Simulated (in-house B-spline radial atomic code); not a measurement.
Ionisation energies with and without relativity, with size and susceptibility from the Dirac run. Dirac energy differences include first-order Breit, QED and recoil terms. NIST's values go from ground level to ground level; the uncertainty of those that are theory runs from under 0.1 % in few-electron ions to several per cent in heavy many-electron ones. Computed with a B-spline radial code for spherical atoms: non-relativistic Hartree-Fock and Dirac-Hartree-Fock, averages of the configuration (point nuclei without relativity, finite nuclei with it).

```
ion           configuration     configuration after  ionisation non-relativistic (eV)  ionisation Dirac Breit and QED (eV)  tabulated value (eV)    tabulated kind  radius at density 0.001 (bohr)  diamagnetic susceptibility (10⁻⁶ cm³/mol)
Li+                     1s2                     1s1                             74.46                                74.45               75.6401  tabulated theory                           1.823                                   -0.70522
 K+            [Ne] 3s2 3p6            [Ne] 3s2 3p5                                 ?                                    ?                     ?          measured                               ?                                          ?
Rb+       [Ar] 3d10 4s2 4p6       [Ar] 3d10 4s2 4p5                                 ?                                    ?                     ?          measured                               ?                                          ?
Cs+       [Kr] 4d10 5s2 5p6       [Kr] 4d10 5s2 5p5                             22.70                                22.79              23.15745          measured                           4.042                                    -40.568
Fr+  [Xe] 4f14 5d10 6s2 6p6  [Xe] 4f14 5d10 6s2 6p5                             21.03                                21.50                  22.4    semi-empirical                           4.217                                     -51.99
```

(1) Fill in the row of K+.

(2) Fill in the row of Rb+.

## Answers

(1) ionisation non-relativistic (eV): 30.64; ionisation Dirac Breit and QED (eV): 30.62; tabulated value (eV): 31.625; radius at density 0.001 (bohr): 3.296; diamagnetic susceptibility (10⁻⁶ cm³/mol): -15.427.

(2) ionisation non-relativistic (eV): 26.56; ionisation Dirac Breit and QED (eV): 26.57; tabulated value (eV): 27.28954; radius at density 0.001 (bohr): 3.629; diamagnetic susceptibility (10⁻⁶ cm³/mol): -24.897.

Run times: 20 timed runs behind this needed 0.01 to 2.1 s of wall time each (median 0.19 s), on one thread (processor not recorded).
